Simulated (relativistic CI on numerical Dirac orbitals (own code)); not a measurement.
## Energy levels of Rf VII

Method of calculation: Dirac-Coulomb-Breit CI, KLI orbitals optimised for each configuration, model QED, unscaled Slater integrals (own radial code, finite nucleus).

Configurations in the expansion (outside the closed core [Xe] 4f14): 5d10.5f12.6s2.6p6, 5d10.5f13.6s2.6p5, 5d10.5f12.6s2.6p5.6d, 5d10.5f11.6s2.6p6.6d, 5d10.5f11.6s2.6p6.7s, 5d10.5f11.6s2.6p6.5g, 5d10.5f12.6s2.6p5.7s, 5d10.5f11.6s2.6p6.7p, 5d10.5f12.6s.6p6.6d, 5d10.5f12.6s2.6p5.6g, 5d10.5f13.6s.6p6, 5d10.5f11.6s2.6p6.7d, 5d10.5f11.6s2.6p6.8s, 5d10.5f12.6s.6p6.6f, 5d10.5f11.6s2.6p6.8p, 5d10.5f12.6s2.6p5.7d, 5d10.5f11.6s2.6p6.9s, 5d9.5f13.6s2.6p6, 5d10.5f13.6p6.6d, 5d10.5f14.6p6, 5d10.5f14.6p5.6d, 5d10.5f14.6p5.7s. Double excitations out of closed p, d and f shells are left out; levels of such configurations are missing from the list, as are those of other unlisted configurations, and high levels can miss mixing partners.

The lowest level is 5d10.5f12.6s2.6p6 3H_6, with 97 % of that term; Hund's rules for 5d10.5f12.6s2.6p6 give 3H with J = 6, in agreement.

| No. | Configuration | Term | J | E (cm⁻¹) | % | Next component (%) | jj configuration (%) |
| --- | --- | --- | --- | --- | --- | --- | --- |
| 1 | 5d10.5f12.6s2.6p6 | 3H | 6 | 0.0 | 97 | 3 1I | 5f7/2^6 (96) |
| 2 | 5d10.5f12.6s2.6p6 | 3F | 4 | 4086.3 | 59 | 35 1G | 5f7/2^6 (99) |
| 3 | 5d10.5f12.6s2.6p6 | 1D | 2 | 18843.7 | 49 | 35 3F | 5f7/2^6 (88) |
| 4 | 5d10.5f12.6s2.6p6 | 3H | 5 | 22381.2 | 100 |  | 5f5/2^5 5f7/2^7 (100) |
| 5 | 5d10.5f12.6s2.6p6 | 3F | 4 | 27143.8 | 35 | 32 3H | 5f5/2^5 5f7/2^7 (98) |
| 6 | 5d10.5f12.6s2.6p6 | 3F | 3 | 28469.2 | 99 | 1 5d10.5f13.6s2.6p5 3F | 5f5/2^5 5f7/2^7 (99) |
| 7 | 5d10.5f12.6s2.6p6 | 3P | 2 | 43056.4 | 55 | 43 3F | 5f5/2^5 5f7/2^7 (75) |
| 8 | 5d10.5f12.6s2.6p6 | 3P | 0 | 43985.6 | 78 | 22 1S | 5f7/2^6 (87) |
| 9 | 5d10.5f12.6s2.6p6 | 3H | 4 | 48741.9 | 63 | 31 1G | 5f5/2^4 5f7/2^8 (98) |
| 10 | 5d10.5f12.6s2.6p6 | 1I | 6 | 49333.8 | 97 | 3 3H | 5f5/2^5 5f7/2^7 (96) |
| 11 | 5d10.5f12.6s2.6p6 | 3P | 1 | 53347.7 | 100 |  | 5f5/2^5 5f7/2^7 (100) |
| 12 | 5d10.5f12.6s2.6p6 | 1D | 2 | 64374.2 | 45 | 30 3P | 5f5/2^4 5f7/2^8 (82) |
| 13 | 5d10.5f13.6s2.6p5 | 1F | 3 | 67925.0 | 54 | 33 3D | 5f7/2^7 6p3/2^3 (98) |
| 14 | 5d10.5f13.6s2.6p5 | 3F | 4 | 68670.9 | 77 | 12 3G | 5f7/2^7 6p3/2^3 (94) |
| 15 | 5d10.5f13.6s2.6p5 | 3G | 5 | 70132.8 | 100 |  | 5f7/2^7 6p3/2^3 (100) |
| 16 | 5d10.5f13.6s2.6p5 | 1D | 2 | 86846.0 | 50 | 40 3D | 5f7/2^7 6p3/2^3 (95) |
| 17 | 5d10.5f13.6s2.6p5 | 3F | 3 | 88926.2 | 57 | 20 3G | 5f5/2^5 5f7/2^8 6p3/2^3 (98) |
| 18 | 5d10.5f13.6s2.6p5 | 3F | 2 | 95997.5 | 55 | 36 3D | 5f5/2^5 5f7/2^8 6p3/2^3 (99) |
| 19 | 5d10.5f13.6s2.6p5 | 3G | 4 | 103368.7 | 50 | 49 1G | 5f5/2^5 5f7/2^8 6p3/2^3 (94) |
| 20 | 5d10.5f13.6s2.6p5 | 3D | 1 | 103446.9 | 100 |  | 5f5/2^5 5f7/2^8 6p3/2^3 (100) |
| 21 | 5d10.5f12.6s2.6p6 | 1S | 0 | 103950.6 | 78 | 22 3P | 5f5/2^4 5f7/2^8 (87) |
| 22 | 5f11(4I°).6d | 5G° | 6 | 213186.2 | 59 | 17 5H° | 5f7/2^5 6d3/2 (87) |
| 23 | 5f11(4I°).6d | 5H° | 7 | 216133.4 | 59 | 17 3I° | 5f7/2^5 6d3/2 (80) |
| 24 | 5f11(4I°).6d | 3L° | 9 | 219434.7 | 47 | 25 5L° | 5f7/2^5 6d3/2 (90) |
| 25 | 5f11(4I°).6d | 5I° | 8 | 221207.1 | 32 | 28 3K° | 5f7/2^5 6d3/2 (84) |
| 26 | 5f11(2G°).6d | 3F° | 4 | 224277.5 | 28 | 22 5D° | 5f7/2^5 6d3/2 (90) |
| 27 | 5f11(4F°).6d | 5G° | 5 | 228138.7 | 26 | 21 3H° | 5f7/2^5 6d3/2 (72) |
| 28 | 5f11(2G°).6d | 3F° | 3 | 228640.2 | 24 | 22 3D° | 5f7/2^5 6d3/2 (82) |
| 29 | 5f11(2H°).6d | 3H° | 6 | 229637.2 | 23 | 19 3I° | 5f7/2^5 6d3/2 (75) |
| 30 | 5f11(2H°).6d | 3H° | 5 | 229979.9 | 28 | 26 3G° | 5f7/2^5 6d3/2 (76) |

Energies count from the lowest computed level; ° marks odd parity. Percentages are summed over parent terms; the parents shown are those of the largest component, closed shells are left out there. Filled j subshells are mostly left out of the jj labels.

The mean weight of the leading LS term, summed over parents, in these 30 levels is 61 %, and that of the leading jj configuration (from the same eigenvectors) 90 %, so jj coupling describes them better and the LS labels are nominal.

At this charge configurations can still be misplaced by up to about 7 % of their energy. Terms inside the open d or f shell come out 10 to 20 % too wide with unscaled integrals. Levels and lines within the n = 5 or 6 shells can be off by up to 10 % or somewhat more, and those that change n by about 2 %, since core polarisation is missing. Levels that differ in their count of f electrons can be misplaced by several ten thousand cm⁻¹, since the correlation energy of f electrons is missing or only estimated; rates across such gaps can be off by orders of magnitude.

LS names give the leading component of a level, which can be under half, so a name can repeat, a term be missing and a line seem to break the LS rules.

Time and hardware: the calculation behind this took 7.7 s (wall time) on one thread of Arm Neoverse V1. The host was shared with other jobs, which can slow a run.
